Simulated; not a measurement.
Consider the formal exchange of groups at the Si–C bond: `B[SiH2]CCl` + `OCCCS` → `B[SiH2]CS` + `OCCCCl`.

Program: an electronic-structure code. Geometries: PBE0-D4/def2-TZVP. ΔE: electronic, gas phase. CBS: MP2 limit from def2 TZ/QZ plus the TZ coupled-cluster correction, frozen cores. Functionals use def2-TZVPP. B3LYP here is the variant with VWN-RPA as its local correlation; programs differ in this. One conformer a species, not always the lowest. Close contacts that the SMILES don't draw, and that count in the energies: Cl···B 2.22 Å in `B[SiH2]CCl`.

```
             level  ΔE (kJ/mol)
          B3LYP-D4         -9.0
    MP2/def2-QZVPP         -2.9
SCS-MP2/def2-QZVPP        -10.4
     MP2/CBS(def2)         -3.0
```

What does CCSD(T)/CBS give? (Estimate.)

Computed: -6.5 kJ/mol. The listed levels differ from it by -2.5, 3.6, -3.9, 3.5 kJ/mol.

Largest T1 diagnostic among the species: 0.011.

In def2-TZVPP, CCSD(T) changes the Hartree–Fock value by +36.9 kJ/mol (the triples alone add +7.1 kJ/mol) and MP2 changes it by +40.5 kJ/mol. The D4 term adds +3.4 kJ/mol with B3LYP and +1.5 kJ/mol with PBE0; it sums over pairs of atoms, weighted by their polarisabilities, and B3LYP, whose exchange is more repulsive, gets the larger term. From PBE to PBE0 (25 % exact exchange), in def2-TZVPP and without D4, ΔE moves by −5.9 kJ/mol.

CCSD(T)/CBS has its own doubt, a few kJ/mol and more with outer-core shells, so smaller differences from it don't rank the levels.

Wall times of runs on species here (10 to 13 atoms): PBE0-D4/def2-TZVPP single point (4 runs), 2.7 to 6 s each; PBE0-D4/def2-TZVP relaxation (4 runs), 18 to 63 s each; MP2/def2-QZVPP single point (4 runs), 30 to 37 s each; CCSD(T)/def2-TZVPP single point (4 runs), 1.9 to 10 min each. They ran on 2 to 4 threads of Arm Neoverse V1 or Arm Neoverse V2. The hosts were shared, so the times are rough. The program was a development build.
